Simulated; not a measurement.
Reactions of C₃H₆F₂, SMILES `FCCCF`.

Isolated molecules relaxed with PBE0-D4/def2-TZVP; ΔE leaves out vibrations. CBS: MP2 limit from def2 TZ/QZ plus the TZ coupled-cluster correction, frozen cores. This one scheme is used for every species, atoms too. DFT in def2-TZVPP. Open shells (•) are unrestricted, without spin–orbit coupling. Spin–orbit coupling would lower the free atoms: a little for C, F. One conformer a species, not always the lowest.

```
                                 reaction  HF/CBS(def2) (kcal/mol)  ωB97X-V (kcal/mol)  PBE-D4 (kcal/mol)  CCSD(T)/CBS(def2) (kcal/mol)
`FCCCF` + `[SiH3]S` → `FCS[SiH3]` + `CCF`                      6.5                 4.8                2.5                           4.7
              `FCCCF` + H₂ → `CCF` + `CF`                    -15.8               -10.5              -10.4                         -10.7
                      `FCCCF` → `CC(F)CF`                     -1.6                -1.9               -2.0                          -1.9
               `FCCCF` → `[CH2]CCF`• + F•                     73.1               117.7              120.3                         117.9
        `FCCCF` + `OCF` → `FCOCF` + `CCF`                      1.4                 2.5                2.8                           3.8
            `FCCCF` + H₂O → `OCCCF` + H–F                      3.9                 3.0                2.6                           1.7
                    `FCCCF` → `CC(C)(F)F`                    -15.4               -16.6              -16.2                         -16.4
        `FCCCF` + `OCF` → `FCCOCF` + `CF`                     10.5                11.8               12.1                          12.7
      `FCCCF` + SiH₄ → `FCCC[SiH3]` + H–F                     -9.6               -13.4              -15.2                         -17.5
             `FCCCF` → 3 C• + 2 F• + 6 H•                    755.7              1025.1             1048.4                        1023.0
```

Largest T1 diagnostic: 0.012, for `FCS[SiH3]`.

Wall times of runs on species here (2 to 14 atoms): PBE-D4/def2-TZVPP single point (17 runs), 0.1 to 3.2 s each; PBE0-D4/def2-TZVPP single point (17 runs), 0.05 to 3.9 s each; wB97X-V/def2-TZVPP single point (17 runs), 0.15 to 11 s each; PBE0-D4/def2-TZVP relaxation (17 runs), 0.15 s to 2.5 min each; PBE0-D4/def2-TZVP vibrational analysis (15 runs), 0.15 s to 2.4 min each; CCSD(T)/def2-TZVPP single point (17 runs), 0.1 s to 5 min each. They ran on 2 to 4 threads of various Arm Neoverse and Intel Xeon processors (where recorded). Some hosts were shared with other jobs. The program was a development build.
